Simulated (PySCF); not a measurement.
**Dipole response of Pu (plutonium, neutral)**

[Rn] 5f6 7s2, high-spin 7F determinant. Computed with PySCF 2.14 in ANO-RCC-VTZP, with scalar relativity by spin-free X2C-1e. Coupled (time-dependent) response in atomic units; α is the mean over directions. The basis has no added diffuse functions, which lowers α and C₆.

| method | mean α (bohr³) | α xx, yy, zz | C₆ (like pair) | S(−4) |
| --- | --- | --- | --- | --- |
| UHF | 179.5 | 182.2, 182.2, 174.0 | 3159 | 13880 |

S(−4) is the Cauchy moment in α(ω) = α(0) + S(−4) ω² + …

Reference α: 132 ± 20 bohr³ (recommended; Schwerdtfeger and Nagle, table of static dipole polarizabilities (2023 update)).

Spin-orbit coupling is absent.

Hartree-Fock lies above the reference because it lacks correlation, which contracts the outer shell.

α(iu) at UHF:

```json
{"u (hartree)": "0", "α(iu) (bohr³)": "179.5"}
{"u (hartree)": "0.0500", "α(iu) (bohr³)": "152.6"}
{"u (hartree)": "0.100", "α(iu) (bohr³)": "108.6"}
{"u (hartree)": "0.200", "α(iu) (bohr³)": "54.00"}
{"u (hartree)": "0.300", "α(iu) (bohr³)": "32.05"}
{"u (hartree)": "0.500", "α(iu) (bohr³)": "16.77"}
{"u (hartree)": "0.750", "α(iu) (bohr³)": "10.51"}
{"u (hartree)": "1.00", "α(iu) (bohr³)": "7.636"}
{"u (hartree)": "1.50", "α(iu) (bohr³)": "4.792"}
{"u (hartree)": "2.00", "α(iu) (bohr³)": "3.352"}
{"u (hartree)": "3.00", "α(iu) (bohr³)": "1.935"}
{"u (hartree)": "5.00", "α(iu) (bohr³)": "0.9020"}
```

A single London oscillator, α(iu) = α/(1 + u²/ω²), gives C₆ = (3/4) ω α². Matching the computed C₆ needs ω = 4 × 3159 / (3 × 179.5²) = 0.131 hartree.

The components differ because the open shell of this determinant is not spherical; for a pure term their mean is the scalar polarisability.

Spin-orbit coupling, absent here, splits the open shell strongly.
